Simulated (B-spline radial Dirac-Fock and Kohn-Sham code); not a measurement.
# Electron-impact ionisation of Ca⁺

System: the Ca⁺ ion, [Ar] 4s1.

The computed values come from a radial finite-basis atomic code: the relativistic binary-encounter-Bethe (RBEB) model with Dirac-Fock orbital kinetic energies; direct ionisation only. For shells bound by less than 100 eV the term U + B of the denominator is divided by n when n is 3 or more, and by 2 for n = 1, 2 in singly charged ions. Excitation-autoionisation and multiple ionisation are left out; it is a semi-empirical estimate, least reliable for totals near the maximum.

Orbital inputs (open shells are filled statistically over j, and the NIST value is set on the highest orbital of the configuration average):

```
subshell  N  B (eV)             source of B  U (eV)
      1s  2  4092.9           Dirac-Fock −ε  5279.7
      2s  2   468.4           Dirac-Fock −ε   900.9
   2p1/2  2   380.3           Dirac-Fock −ε   865.6
   2p3/2  4   376.6           Dirac-Fock −ε   850.9
      3s  2   68.10           Dirac-Fock −ε   164.4
   3p1/2  2   43.30           Dirac-Fock −ε   136.2
   3p3/2  4   42.88           Dirac-Fock −ε   134.3
      4s  1   11.87  NIST ionisation energy   18.56
```

Problem. What cross sections does the model give, and where is the maximum?

Solution. On this grid the total peaks at 100 eV with 1.27 × 10⁻¹⁶ cm², about 8.4 times the lowest threshold.

```tsv
T (eV)	total (b)	K shell (b)	L shell (b)	M shell (b)	N shell (b)
15	3.61e+07	–	–	–	3.61e+07
20	7.57e+07	–	–	–	7.57e+07
30	1.07e+08	–	–	–	1.07e+08
40	1.13e+08	–	–	–	1.13e+08
50	1.18e+08	–	–	7.46e+06	1.11e+08
70	1.26e+08	–	–	2.49e+07	1.01e+08
100	1.27e+08	–	–	4.05e+07	8.70e+07
150	1.18e+08	–	–	4.89e+07	6.95e+07
200	1.07e+08	–	–	4.96e+07	5.79e+07
300	8.94e+07	–	–	4.57e+07	4.37e+07
500	6.68e+07	–	115000	3.68e+07	2.99e+07
1000	4.20e+07	–	427000	2.43e+07	1.72e+07
2000	2.51e+07	–	530000	1.48e+07	9.69e+06
3000	1.82e+07	–	503000	1.09e+07	6.88e+06
5000	1.21e+07	272	422000	7.22e+06	4.44e+06
10000	6.84e+06	1150	291000	4.10e+06	2.45e+06
15000	4.89e+06	1380	225000	2.93e+06	1.73e+06
20000	3.86e+06	1410	185000	2.31e+06	1.36e+06
30000	2.78e+06	1340	139000	1.67e+06	971000
50000	1.86e+06	1140	97000	1.12e+06	644000
100000	1.13e+06	853	61100	677000	387000
200000	743000	641	41500	447000	254000
300000	617000	563	34900	372000	210000
1e+06	474000	489	27800	286000	159000
```
